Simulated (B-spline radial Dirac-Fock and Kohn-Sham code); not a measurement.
Relativistic shifts of the levels of Po⁵⁺

System: polonium as Po⁵⁺, [Xe] 4f14 5d10 6s1.

Both columns are ΔSCF binding energies of the configuration average from an atomic code on a B-spline grid: non-relativistic Hartree-Fock with a point nucleus, and Dirac-Fock with a finite nucleus and the Coulomb interaction alone, averaged over the two j levels with weights 2j+1.

```
shell  Hartree-Fock (eV)  Dirac-Fock (eV)  shift (eV)  shift (%)
   1s            83671.9          93697.6   +10025.72     +11.98
   2s            14352.1          17070.7    +2718.62     +18.94
   2p            13812.9          14736.8     +923.89      +6.69
   3s             3554.2           4241.7     +687.49     +19.34
   3p             3296.5           3557.8     +261.32      +7.93
   3d             2820.6           2796.6      -24.00      -0.85
   4s              885.8           1063.9     +178.11     +20.11
   4p              770.5            834.3      +63.80      +8.28
   4d              558.3            549.9       -8.41      -1.51
   4f              267.4            245.0      -22.32      -8.35
   5p              169.8            180.2      +10.43      +6.14
   5d              98.04            94.96       -3.09      -3.15
   6s              62.05            69.18       +7.14     +11.50
```

Relativity binds 1s, 2s, 2p, 3s, 3p, 4s, 4p, 5p, 6s more strongly, among those listed most of all 4s in relative terms, and 3d, 4d, 4f, 5d more weakly, because the contracted s and p shells screen the nucleus better.

Values without a named source are computed, but for edge energies of neutral atoms, which are taken from tables.
